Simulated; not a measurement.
Isolated molecules relaxed with PBE0-D4/def2-TZVP; ΔE leaves out vibrations. CBS: MP2 limit from def2 TZ/QZ plus the TZ coupled-cluster correction, frozen cores. This one scheme is used for every species. DFT in def2-TZVPP. HSE06 is defined as in plane-wave codes. Elements past krypton have def2 core potentials. For In outer-core shells are correlated without core-valence functions, which leaves a few kJ/mol of doubt a bond. Each species was taken in one conformer, which may not be the lowest.

Consider the cleavage of the In–Si bond: `F[SiH2][InH2]` + `CC(C)(C)N` → `CC(C)(C)[NH][InH2]` + `F[SiH3]`.

(1) Is it downhill or uphill in electronic energy at CCSD(T)/CBS, and by how much? (Estimate.)

(2) What do these levels give: B97M-V, PBE0-D4, PBE, revPBE, HSE06, BHLYP, HF/def2-SVP, MP2/def2-SVP, CCSD(T)/def2-SVP, SCS-MP2/def2-TZVPP, HF/def2-QZVPP, CCSD/CBS(def2)? (Best estimate.)

Largest T1 diagnostic among the species: 0.014.

Answers

(1) The program gave: Downhill: ΔE = -15.2 kJ/mol.

(2) Computed: B97M-V -0.8, PBE0-D4 8.1, PBE 10.9, revPBE 15.5, HSE06 13.3, BHLYP 5.0, HF/def2-SVP 11.1, MP2/def2-SVP -21.6, CCSD(T)/def2-SVP -14.0, SCS-MP2/def2-TZVPP -20.0, HF/def2-QZVPP 5.5, CCSD/CBS(def2) -10.1 kJ/mol.

From r2SCAN to r2SCAN0 (25 % exact exchange), in def2-TZVPP and without D4, ΔE moves by +4.8 kJ/mol. Leaving LDA and LC-ωPBE aside and taking each functional with its dispersion term where it has one, the values, not all of them listed here, spread over 16.6 kJ/mol, from BLYP-D4 to HSE06-D4. LDA lies −9.3 kJ/mol from PBE without D4. In def2-TZVPP, CCSD(T) changes the Hartree–Fock value by −20.4 kJ/mol (the triples alone add −5.1 kJ/mol) and MP2 changes it by −29.0 kJ/mol.

Wall-clock times of runs on species here (5 to 18 atoms): BLYP-D4/def2-TZVPP single point (4 runs), 0.55 to 4.3 s each on 2 to 4 threads, plus one NVIDIA H100 GPU for one of the runs; PBE0-D4/def2-TZVP vibrational analysis (3 runs), 7.5 s to 5.1 min each on 2 to 4 threads. The processor was Arm Neoverse V2 (where recorded). Some hosts and some GPUs were shared, so the times are rough. The program was a development build.
